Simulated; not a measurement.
Computed with an electronic-structure code on PBE0-D4/def2-TZVP structures; ΔE is electronic, products minus reactants. CCSD(T)/CBS is the MP2 limit (def2-TZVPP, def2-QZVPP) plus CCSD(T) − MP2 in def2-TZVPP, frozen cores. DFT in def2-TZVPP. B3LYP here is the variant with VWN-RPA as its local correlation; programs differ in this. HSE06 is defined as in plane-wave codes. def2 core potentials past Kr. For In outer-core shells are correlated without core-valence functions, which leaves a few kJ/mol of doubt a bond. Each species was taken in one conformer, which may not be the lowest.

`C[CH2][InH][SH]` + `[CH3][In]([SH])[Cl]` → `C[CH2][InH][Cl]` + `[CH3][In]([SH])[SH]`  (redistribution)

```
             level  ΔE (kJ/mol)  difference from CCSD(T)/CBS
            PBE-D4          0.1                          0.9
           BLYP-D4         -0.7                          0.1
            B97M-V          0.4                          1.2
          B3LYP-D4         -1.0                         -0.2
        r2SCAN0-D4         -0.5                          0.3
      CAM-B3LYP-D4         -0.8                          0.0
           ωB97X-V         -0.7                          0.1
           ωB97M-V         -0.4                          0.4
            B2PLYP         -0.8                          0.0
              PBE0         -0.5                          0.3
             HSE06         -0.5                          0.3
       HF/def2-SVP         -1.0                         -0.2
      MP2/def2-SVP          2.1                          2.9
  CCSD(T)/def2-SVP          2.4                          3.2
SCS-MP2/def2-QZVPP         -1.5                         -0.7
    CCSD/CBS(def2)         -1.3                         -0.5
       CCSD(T)/CBS         -0.8                            0
```

Largest T1 diagnostic among the species: 0.013.

Leaving LDA and LC-ωPBE aside and taking each functional with its dispersion term where it has one, the values, not all of them listed here, spread over 1.6 kJ/mol, from BHLYP-D4 to B97M-V. At CCSD(T), def2-SVP lies +3.1 kJ/mol from the extrapolated value and def2-TZVPP +0.5 kJ/mol.

CCSD(T)/CBS has its own doubt, a few kJ/mol and more with outer-core shells, so smaller differences from it don't rank the levels.

Wall times of runs on species here (8 to 11 atoms): BLYP-D4/def2-TZVPP single point (4 runs), 1.2 to 2.9 s each; PBE0-D4/def2-TZVPP single point (4 runs), 1.6 to 3.8 s each; CCSD(T)/def2-SVP single point (4 runs), 2.9 to 6 s each; wB97X-V/def2-TZVPP single point (4 runs), 3.9 to 8.5 s each; MP2/def2-QZVPP single point (4 runs), 11 to 22 s each; PBE0-D4/def2-TZVP vibrational analysis (4 runs), 77 s to 2.8 min each. They ran on 4 threads of various AMD EPYC, Arm Neoverse and Intel Xeon processors. The hosts were shared, and the program was a development build.
